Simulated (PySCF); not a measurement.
The aim was a calculation of hydrogen fluoride, charge +1, doublet, geometry from GFN2-xTB (a state made from the parent by changing its charge; the spin is typed, not shown lowest) with DF-MP2/cc-pVDZ (PySCF).

Input for PySCF:
```python
from pyscf import gto, scf, mp

mol = gto.Mole()
mol.atom = '''
    F    -0.000000   -0.000000   -0.104433
    H     0.000000    0.000000    0.939898
'''
mol.basis = 'cc-pvdz'
mol.charge = 1
mol.spin = 1
mol.verbose = 4
mol.build()

mf = scf.UHF(mol)
mf = mf.density_fit(auxbasis='def2-universal-jkfit')
mf.kernel()

pt = mp.MP2(mf)
pt.kernel()
print('E(MP2) = %.10f' % pt.e_tot)
```

The log (banner, timings and long lists left out):

```
PySCF version 2.14.0

[INPUT] verbose = 4
[INPUT] num. atoms = 2
[INPUT] num. electrons = 9
[INPUT] charge = 1
[INPUT] spin (= nelec alpha-beta = 2S) = 1
[INPUT] symmetry False subgroup None
[INPUT] Mole.unit = angstrom
[INPUT] Symbol           X                Y                Z      unit          X                Y                Z       unit  Magmom
[INPUT]  1 F      0.000000000000   0.000000000000  -0.104433000000 AA    0.000000000000   0.000000000000  -0.197349768367 Bohr   0.0
[INPUT]  2 H      0.000000000000   0.000000000000   0.939898000000 AA    0.000000000000   0.000000000000   1.776149805026 Bohr   0.0

nuclear repulsion = 4.56042662554305
number of shells = 8
number of NR pGTOs = 33
number of NR cGTOs = 19
basis = cc-pvdz
ecp = {}

******** <class 'pyscf.df.df_jk.DFUHF'> ********
method = DFUHF
initial guess = minao
damping factor = 0
level_shift factor = 0
DIIS = <class 'pyscf.scf.diis.CDIIS'>
diis_start_cycle = 1
diis_space = 8
diis_damp = 0
SCF conv_tol = 1e-09
SCF conv_tol_grad = None
SCF max_cycles = 50
direct_scf = False
number electrons alpha = 5  beta = 4
Set gradient conv threshold to 3.16228e-05
******** <class 'pyscf.df.df.DF'> ********
auxbasis = def2-universal-jkfit
init E= -99.6978350531511

cycle= 1 E= -99.4486523106239  delta_E= 0.249  |g|= 0.383  |ddm|= 0.834
cycle= 2 E= -99.4954814731222  delta_E= -0.0468  |g|= 0.13  |ddm|= 0.269
cycle= 3 E= -99.5007673798653  delta_E= -0.00529  |g|= 0.0243  |ddm|= 0.0735
cycle= 4 E= -99.501095519407  delta_E= -0.000328  |g|= 0.00786  |ddm|= 0.018
cycle= 5 E= -99.5011567689124  delta_E= -6.12e-05  |g|= 0.00353  |ddm|= 0.00799
cycle= 6 E= -99.5011757453179  delta_E= -1.9e-05  |g|= 0.0012  |ddm|= 0.00573
cycle= 7 E= -99.5011784218125  delta_E= -2.68e-06  |g|= 0.000216  |ddm|= 0.00268
cycle= 8 E= -99.5011784903248  delta_E= -6.85e-08  |g|= 3.6e-05  |ddm|= 0.000453
cycle= 9 E= -99.5011784913973  delta_E= -1.07e-09  |g|= 5.27e-06  |ddm|= 4.8e-05
cycle= 10 E= -99.501178491418  delta_E= -2.07e-11  |g|= 6.75e-07  |ddm|= 6.02e-06
Extra cycle  E= -99.5011784914183  delta_E= -2.84e-13  |g|= 2.23e-07  |ddm|= 5.57e-07
converged SCF energy = -99.5011784914183  <S^2> = 0.75437509  2S+1 = 2.0043703

******** <class 'pyscf.mp.dfump2.DFUMP2'> ********
nocc = (np.int64(5), np.int64(4)), nmo = (19, 19)
E(DFUMP2) = -99.6536774485744  E_corr = -0.152498957156052
E(SCS-DFUMP2) = -99.6516660477629  E_corr = -0.150487556344537
E_corr(same-spin) = -0.0375129141262217
E_corr(oppo-spin) = -0.11498604302983
E(MP2) = -99.6536774486
```

### Question
Find the mistake and give the fix.

### Answer
frozen was left out, so core electrons are correlated in a valence basis. The run ends without an error, but with the wrong result: -99.65368 Eh against -99.65173 Eh for the correct input (-1.22 kcal/mol). Signs: MP2 correlation energy -0.1525 Eh in place of -0.1505 Eh. Mend: frozen=1.
```diff
-pt = mp.MP2(mf)
+pt = mp.MP2(mf, frozen=1)
 pt.kernel()
```
